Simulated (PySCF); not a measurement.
A series of related compounds: SMILES p1c(C(C)=O)pc(Br)pc1, C$_{5}$H$_{4}$BrOP$_{3}$; SMILES p1c(C)pc(Br)pc1, C$_{4}$H$_{4}$BrP$_{3}$; `Brc1pcpc(C2CC2)p1`, C$_{6}$H$_{6}$BrP$_{3}$.

- geometry: PBE0-D3(BJ)/def2-SVP
- GIAO HF/pcSseg-1 shieldings
- run in PySCF
- no solvent, one computed conformer, averaged over atoms made equivalent by symmetry, fast rotation or ring inversion, non-relativistic

δ = σ(ref) − σ, references computed at the same level: HBr for $^{79}$Br.

Problem. How does the $^{79}$Br shift change along the series?

Solution. 
| compound | change | δ (ppm) | HOMO–LUMO gap (eV) |
| --- | --- | --- | --- |
| CC(=O)c1pcpc(Br)p1 | CH3 replaced by COCH3 | 515 | 8.87 |
| Cc1pcpc(Br)p1 | base | 503 | 9.20 |
| Brc1pcpc(C2CC2)p1 | CH3 replaced by cPr | 514 | 9.02 |

Relativistic effects, spin–orbit coupling among them, are left out; they matter for Br and for the light atoms bonded to it.

Time and hardware: 3 timed runs behind this (HF/pcSseg-1 NMR shielding; inputs of 12 to 16 atoms) took 18 to 36 s of wall time each, on one thread of Arm Neoverse V2. The hosts were shared, so the times are rough.
